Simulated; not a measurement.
[Cr(NO)(CN)5]3- (CrC₅N₆O³⁻) was relaxed with PBE-D4 (def2-SVP) in these states: charge -3 doublet, charge -3 quartet. The geometries follow in no particular order.

A multiply charged anion in the gas phase is held together partly by the finite basis.

A:

```tsv
atom	x (Å)	y (Å)	z (Å)
Cr1	-0.0716	-0.0419	-0.1371
N2	-0.8183	-0.4778	-1.5624
O3	-1.3607	-0.7940	-2.5964
C4	0.8820	0.5151	1.6846
N5	1.4129	0.8252	2.6987
C6	1.0276	1.4901	-1.0194
N7	1.6285	2.3497	-1.5751
C8	-1.0469	-1.5017	0.9817
N9	-1.6312	-2.3516	1.5693
C10	1.5311	-1.3406	-0.4174
N11	2.4198	-2.0984	-0.6292
C12	-1.5505	1.3291	0.3796
N13	-2.4225	2.0967	0.6231
```

B:

```xyz
13

Cr   -0.028    0.068   -0.008
N    -1.273    1.489   -0.053
O    -2.462    1.670    0.150
C     1.520   -1.368   -0.033
N     2.376   -2.190   -0.042
C     0.475    0.430    1.984
N     0.731    0.669    3.119
C    -0.432   -0.479   -1.979
N    -0.694   -0.758   -3.104
C     1.382    1.518   -0.661
N     2.138    2.356   -1.025
C    -1.457   -1.315    0.641
N    -2.276   -2.089    1.010
```

**Question.** Judge from the bond lengths which geometry belongs to which state (an estimate).

**Answer.** A is the charge -3 doublet (Cr1–N2 1.667 Å, Cr1–C10 2.082 Å, Cr1–C4 2.130 Å); B is the charge -3 quartet (Cr1–N2 1.890 Å, Cr1–C10 2.125 Å, Cr1–C4 2.111 Å).

At PBE-D4/def2-SVP the highest occupied level of the charge -3 doublet lies above zero (up to 6.49 eV). It is a level of α spin, whose loss leaves a singlet; that state wasn't run at this geometry and level. The electron is either unbound and held by the finite basis, or the level is raised by self-interaction error. At PBE-D4/def2-SVP the highest occupied level of the charge -3 quartet lies above zero (up to 7.22 eV). It is a level of α spin, whose loss leaves a triplet; that state wasn't run at this geometry and level. The electron is either unbound and held by the finite basis, or the level is raised by self-interaction error. At PBE-D4/def2-SVP the charge -3 quartet is spin-contaminated (final ⟨S²⟩ up to 3.89, 3.75 for a pure state). At PBE0-D4/def2-SVP a doublet lies 0.86 eV below the charge -3 quartet.

Cost: of two timed runs behind this (PBE-D4/def2-SVP relaxation; inputs of 13 atoms), the shorter took 15 s of wall time and the longer 72 s, on 6 threads of Intel Xeon at 2.7 GHz. Launch command: `dft run in.yaml --threads 6 --pin off --events-out ev --progress --plain --max-ram 7833MiB`. The hosts were shared, and the program was a development build.
